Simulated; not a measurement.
(MeBe-mu-OMe)2 (C4H12Be2O2), relaxed as a singlet with RKS PBE-D4/def2-SVP, starting from the GFN2-xTB geometry. Force threshold 0.02 eV/Å.

Another isomer (singlet) lies 0.59 eV lower at PBE0-D4/def2-TZVP; other spin states weren't run for this one.

Start:

```
atom   x (Å)   y (Å)   z (Å)
 Be1   0.148  -0.939  -0.559
 Be2  -0.214   0.926   0.561
  C3   0.572  -2.396  -1.455
  C4  -0.854   1.105  -2.115
  C5  -0.359   2.456   1.424
  C6   0.650  -1.162   2.142
  O7  -0.416   0.484  -0.942
  O8   0.253  -0.528   0.961
  H9   1.608  -2.703  -1.315
 H10  -0.007  -3.272  -1.167
 H11   0.447  -2.324  -2.533
 H12  -0.554   2.156  -2.122
 H13  -0.428   0.607  -2.988
 H14  -1.945   1.057  -2.186
 H15   0.468   3.137   1.226
 H16  -0.384   2.365   2.508
 H17  -1.247   3.033   1.171
 H18  -0.225  -1.522   2.692
 H19   1.196  -0.466   2.781
 H20   1.292  -2.016   1.915
```

```json
{"step": "1", "energy (eV)": "-9225.8514", "largest force component (eV/Å)": "1.286", "SCF passes": "19"}
{"step": "2", "energy (eV)": "-9226.0364", "largest force component (eV/Å)": "0.616", "SCF passes": "20"}
{"step": "3", "energy (eV)": "-9226.0637", "largest force component (eV/Å)": "0.060", "SCF passes": "20"}
{"step": "4", "energy (eV)": "-9226.0648", "largest force component (eV/Å)": "0.031", "SCF passes": "19"}
{"step": "5", "energy (eV)": "-9226.0654", "largest force component (eV/Å)": "0.003", "SCF passes": "20"}
{"step": "6", "energy (eV)": "-9226.0658", "largest force component (eV/Å)": "0.015", "SCF passes": "19"}
```

Force components are those of the run's own axes.

End:

Cartesian coordinates in Å:
```
Be 0.182 -0.971 -0.586
Be -0.200 0.970 0.588
C 0.502 -2.409 -1.439
C -0.795 1.135 -2.133
C -0.431 2.432 1.428
C 0.718 -1.157 2.144
O -0.353 0.503 -0.950
O 0.320 -0.510 0.953
H 1.553 -2.754 -1.301
H -0.136 -3.254 -1.096
H 0.344 -2.324 -2.537
H -0.464 2.194 -2.152
H -0.379 0.616 -3.021
H -1.905 1.115 -2.204
H 0.392 3.156 1.225
H -0.467 2.311 2.533
H -1.369 2.956 1.136
H -0.163 -1.550 2.698
H 1.259 -0.450 2.806
H 1.390 -2.009 1.910
```

By distances, no bond broke or formed. The bond that changes most is Be1–C3, from 1.76 to 1.70 Å (atoms count from 1).

The force fell under the threshold at step 5, but the optimiser went on. No frequencies were taken in this run, so the end may be a saddle point.

Run time 11 s (4 threads of Arm Neoverse V1 on a shared host).
